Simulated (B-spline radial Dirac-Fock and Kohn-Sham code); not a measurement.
## The L2-M23M23 Auger spectrum of Fm⁶²⁺

System: Fm⁶²⁺ in the configuration [Kr] 4d2.

The computed values come from a radial B-spline solver: ΔSCF Dirac-Fock with Breit, self-energy and vacuum polarisation, finite nucleus, configuration average. The two-hole levels come from diagonalising the Coulomb interaction among the jj configurations; intensities are independent-particle Coulomb rates. Kinetic energies are from the vacuum level. Correlation energy is missing from these numbers. Open outer shells are spectators and are not coupled to the holes.

| kinetic energy (eV) | J | leading jj holes (weight) | leading LS term (weight) |
| --- | --- | --- | --- |
| 9415.5 | 0 | M2M2 (1.00) | ³P0 (0.66) |
| 10853.7 | 2 | M2M3 (1.00) | ¹D2 (0.67) |
| 10867.4 | 1 | M2M3 (1.00) | ³P1 (1.00) |
| 12261.9 | 0 | M3M3 (1.00) | ¹S0 (0.66) |
| 12289.8 | 2 | M3M3 (1.00) | ³P2 (0.67) |

The intensity is shared as follows: 10853.7 eV 47.1 %, 9415.5 eV 30.1 %, 10867.4 eV 21.8 %, 12261.9 eV 0.5 %, 12289.8 eV 0.4 %.

The strongest line, by its leading LS label ¹D2, lies at 10853.7 eV. The mean weight of the leading component is 1.00 in jj and 0.73 in LS coupling, so jj labels describe these levels better.
